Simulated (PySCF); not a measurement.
A PySCF script (with the pyscf-properties extension) for the NMR shieldings of AsH2(CF3) (SMILES [H][As]([H])C(F)(F)F), on a PBE0-D3(BJ)/def2-SVP geometry:

```python
import basis_set_exchange as bse
import numpy as np
from pyscf import gto, dft
from pyscf.prop import nmr

atoms = """
As    0.486551    0.864349    0.939368
H     1.730359    0.848949    0.061533
H    -0.188387    1.922869    0.078200
C    -0.352224   -0.630189   -0.097992
F    -0.307397   -0.470179   -1.419912
F    -1.635230   -0.757742    0.249312
F     0.266338   -1.778048    0.189501
"""
names = dict.fromkeys(["As", "H", "C", "F"], "pcSseg-1")
basis = {el: gto.basis.parse(bse.get_basis(n, elements=[el], fmt="nwchem")) for el, n in names.items()}
mol = gto.M(atom=atoms, basis=basis, charge=0, verbose=0)
mf = dft.RKS(mol, xc="HYB_GGA_XC_WB97X_D")
mf.grids.level = 2
mf.grids.alignment = dft.numint.BLKSIZE   # the property module wants whole blocks of grid points
mf.conv_tol = 1e-9
mf.kernel()

calc = nmr.RKS(mf)   # GIAO
C = mf.mo_coeff
Co = C[:, mf.mo_occ > 0]
resp = mf.gen_response(singlet=True, hermi=2)
def vind(x):   # induced exchange potential for any number of trial vectors
    d = np.einsum("pi,xij,qj->xpq", C, 2 * x.reshape(-1, C.shape[1], Co.shape[1]), Co, optimize=True)
    return np.einsum("xpq,pi,qj->xij", resp(d - d.transpose(0, 2, 1)), C, Co, optimize=True).ravel()
mo1, _ = nmr.rhf.solve_mo1(calc, with_cphf=vind)
sigma = calc.kernel(mo1)
for i, s in enumerate(sigma):   # ppm
    w = np.linalg.eigvalsh((s + s.T) / 2)
    print("%2d %-2s iso %8.1f  s11 %8.1f  s22 %8.1f  s33 %8.1f" % (i, mol.atom_pure_symbol(i), w.mean(), *w))
```

Question: Give the expected output.

Answer: 
```
 0 As iso   1598.6  s11   1347.2  s22   1567.2  s33   1881.3
 1 H  iso     27.5  s11     20.8  s22     24.1  s33     37.6
 2 H  iso     27.5  s11     20.8  s22     24.1  s33     37.6
 3 C  iso     46.8  s11     36.9  s22     45.2  s33     58.4
 4 F  iso    221.4  s11    140.6  s22    205.2  s33    318.6
 5 F  iso    237.6  s11    149.7  s22    237.3  s33    325.8
 6 F  iso    237.4  s11    149.4  s22    237.5  s33    325.3
```

These numbers come from an equivalent density-fitted implementation of the same equations, which agrees with the script to about 0.01 ppm for H and up to a few tenths of a ppm for heavy atoms, so last digits may differ.

Question: Turn these shieldings into chemical shifts. References, each an isolated molecule treated in the same way: AsH3 for 75As (σref 1895.54); 1H (σref 31.38), 13C (σref 184.54) against TMS; CFCl3 for 19F (σref 187.16).

Answer: Averaging equivalent atoms: As 0: 297; H 1/2: 3.89; C 3: 137.7; F 4/5/6: -45.0 ppm. Unscaled 19F shifts against computed CFCl3 carry errors that often reach 10 to 50 ppm.

Relativistic effects, spin–orbit coupling among them, are left out; they matter for As and for the light atoms bonded to it. The averaged F atoms aren't alike in the static structure (σ from 221 to 238 ppm); the average presumes fast exchange among these sites.

Size and cost of the density-fitted run: 119 basis functions, roughly 7 core-seconds.
